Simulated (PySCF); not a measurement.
¹⁵N shieldings along a series

GIAO PBE0/pcSseg-1 on GFN2-xTB geometries (PySCF 2.14.0 with density-fitted response routines, gas phase, non-relativistic):

```csv
SMILES,IAO charge (e) of N,σ(N) (ppm)
C[SiH2]c1nocc1O[SiH3],-0.118,-166.6
COCc1nocc1O[SiH3],-0.132,-145.7
[SiH3]Cc1nocc1O[SiH3],-0.147,-139.8
CCOc1nocc1O[SiH3],-0.208,-94.7
C[C@@H]1[SiH2]Oc2conc21,-0.136,-141.5
CCc1nocc1O[SiH3],-0.138,-140.9
OCCc1nocc1O[SiH3],-0.148,-125.6
Cc1nocc1O[SiH3],-0.139,-142.3
CC(=O)c1nocc1O[SiH3],-0.115,-165.5
```

Question: Fit σ(N) as a line in the IAO charge of N. How well does it hold?

Answer: σ = -248.7 − 761.9 x, with x in e; correlation -0.97, rms deviation 5.2 ppm, largest 10.4 ppm at `OCCc1nocc1O[SiH3]`. A charge says how many electrons sit at the atom, not how easily they circulate, so such a line holds only within like compounds.

Question: A further member, `C=Cc1nocc1O[SiH3]`, has x = -0.135. What does the line predict, and what does the calculation give?

Answer: The line gives -145.8 ppm; the calculation -144.7 ppm, a difference of 1.1 ppm, within the usual scatter of the fit.

Cost: 10 timed runs behind this (PBE0/pcSseg-1 NMR shielding; inputs of 15 to 19 atoms) needed 23 s to 1.7 min of wall time each (median 78 s), on one thread of Arm Neoverse N1 or Arm Neoverse V2. The hosts were shared, so the times are rough.
